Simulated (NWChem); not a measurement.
```tsv
	SMILES	formula	geometry optimised at
A	C(=C)([SiH2]N)F	C2H6FNSi	B3LYP/6-31G* (spherical d)
B	C1C(C1)(F)F	C3H4F2	B3LYP/6-31G* (spherical d)
C	NC[SiH](F)F	CH5F2NSi	PBE0/def2-SVP
D	CN(C)[Si]F	C2H6FNSi, singlet	B3LYP/6-31G* (spherical d)
```

Rank by dipole moment, lowest first, as NWChem gives it at B3LYP/def2-SVP. Flexible species stand in one conformer each, which need not be the lowest.

A (1.32 D), C (1.61 D), B (2.05 D), D (2.51 D)
